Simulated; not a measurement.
Input (PBE0/def2-SVP):

Input:
```yaml
crystal:
  periodic: [false, false, false]
  atoms:
    - {symbol: F, position_ang: [-0.09631179, 2.22161096, 0.44390524]}
    - {symbol: C, position_ang: [0.05654232, 1.00127400, 0.18223807]}
    - {symbol: C, position_ang: [1.16265498, 0.22081775, -0.16497726]}
    - {symbol: F, position_ang: [2.40649592, 0.45705478, -0.34147457]}
    - {symbol: C, position_ang: [0.36165374, -0.92184793, -0.24157884]}
    - {symbol: F, position_ang: [0.59363845, -2.12715598, -0.51447441]}
    - {symbol: C, position_ang: [-0.93228496, -0.17706463, 0.13228845]}
    - {symbol: F, position_ang: [-1.48041633, -0.51891458, 1.28886810]}
    - {symbol: F, position_ang: [-1.85578364, -0.11471465, -0.81547130]}
basis:
  gaussian:
    orbitals: def2-SVP
hamiltonian:
  xc: {name: PBE0}
total_charge: 1
```

End of the output:

```
integrals: 0.07 GiB planned
1372 factors; their error is unknown
mean field: 0.59 GiB planned
mean field evaluation 1: about -17685.4252 eV, gradient 5.1e1 eV
mean field evaluation 2: about -17683.5091 eV, gradient 6.4e1 eV
mean field evaluation 4: about -17689.1852 eV, gradient 2.2e0 eV
mean field evaluation 8: about -17689.1842 eV, gradient 6.9e-2 eV
mean field evaluation 16: about -17689.1842 eV, gradient 4.2e-5 eV
mean field -17689.18424372 eV, -650.0655307969 hartree, gradient 4.2e-5 eV, S^2 0.000000; 0 other end points of the search recorded, 0 dependent functions left out
reference -17689.18425558 eV, -650.0655312330 hartree; 34, 34 occupied and 92, 92 virtual orbitals, 1372 factors
Total energy: -17689.18425558 eV, -650.0655312330 hartree
```
